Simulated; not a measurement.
## A relaxation, step by step

CH₉AsOSi, closed shell, PBE0-D4/def2-TZVP. Settings:

```yaml
hamiltonian: {xc: pbe0, dispersion: d4}
relax: {f_tol: 0.005, max_steps: 200}
```

Start, a step off a saddle point along its unstable mode:

Si1  (0.759, -0.416, 1.056)
H2  (1.995, -0.654, 0.195)
O3  (-0.516, 0.656, 1.249)
C4  (-1.724, 0.701, 0.554)
H5  (0.260, -1.809, 1.182)
H6  (1.579, 0.107, 2.174)
H7  (1.836, -1.132, -1.221)
As8  (0.636, -0.366, -1.557)
H9  (-2.298, -0.231, 0.648)
H10  (-2.332, 1.525, 0.945)
H11  (-1.556, 0.886, -0.519)
H12  (1.481, 0.874, -1.733)
H13  (-0.122, -0.141, -2.973)
(Å)

| step | energy less the last (meV) | largest force component (eV/Å) |
| --- | --- | --- |
| 1 | 1870.5 | 2.027 |
| 3 | 853.8 | 0.743 |
| 5 | 237.7 | 0.208 |
| 7 | 51.8 | 0.296 |
| 9 | 27.8 | 0.148 |
| 11 | 25.3 | 0.294 |
| 13 | 15.3 | 0.056 |
| 15 | 12.9 | 0.110 |
| 17 | 9.5 | 0.107 |
| 19 | 4.9 | 0.046 |
| 21 | 4.7 | 0.051 |
| 23 | 2.6 | 0.086 |
| 25 | 1.0 | 0.008 |
| 27 | 0.4 | 0.044 |
| 29 | 0.2 | 0.004 |
| 31 | 0.1 | 0.012 |
| 33 | 0.1 | 0.009 |
| 35 | 0.0 | 0.008 |
| 37 (rejected trial) | 0.0 | 0.005 |
| 38 | 0.0 | 0.003 |

Step 3, positions (Å) and forces (eV/Å):

| atom | x | y | z | Fx | Fy | Fz |
| --- | --- | --- | --- | --- | --- | --- |
| Si1 | 0.773 | -0.401 | 1.184 | 0.041 | 0.034 | 0.439 |
| H2 | 1.979 | -0.558 | 0.260 | -0.302 | 0.414 | 0.244 |
| O3 | -0.494 | 0.678 | 1.247 | 0.431 | -0.148 | -0.232 |
| C4 | -1.707 | 0.699 | 0.550 | -0.090 | 0.071 | 0.003 |
| H5 | 0.256 | -1.800 | 1.232 | 0.000 | 0.073 | 0.158 |
| H6 | 1.536 | 0.086 | 2.349 | -0.138 | -0.135 | 0.467 |
| H7 | 1.772 | -1.255 | -1.585 | -0.564 | 0.124 | -0.743 |
| As8 | 0.571 | -0.291 | -1.583 | 0.203 | -0.277 | -0.236 |
| H9 | -2.272 | -0.236 | 0.655 | 0.106 | -0.021 | 0.021 |
| H10 | -2.315 | 1.515 | 0.951 | 0.050 | -0.033 | 0.049 |
| H11 | -1.565 | 0.885 | -0.522 | -0.021 | -0.002 | 0.049 |
| H12 | 1.459 | 0.921 | -1.731 | -0.034 | 0.101 | -0.044 |
| H13 | 0.009 | -0.243 | -3.006 | 0.318 | -0.202 | -0.175 |

Last step (38):

Si1  (0.678, -0.273, 1.601)
H2  (1.526, 0.468, 0.623)
O3  (-0.733, 0.514, 1.881)
C4  (-1.681, 0.782, 0.874)
H5  (0.435, -1.636, 1.050)
H6  (1.372, -0.362, 2.906)
H7  (1.567, -1.457, -1.976)
As8  (0.526, -0.421, -2.368)
H9  (-2.014, -0.137, 0.378)
H10  (-2.544, 1.262, 1.338)
H11  (-1.274, 1.455, 0.110)
H12  (1.584, 0.649, -2.588)
H13  (0.560, -0.844, -3.830)
(Å)

Hardware: 8 CPU threads of an Arm Neoverse V1, shared host. Wall time 81 s; peak host memory 0.63 GiB.
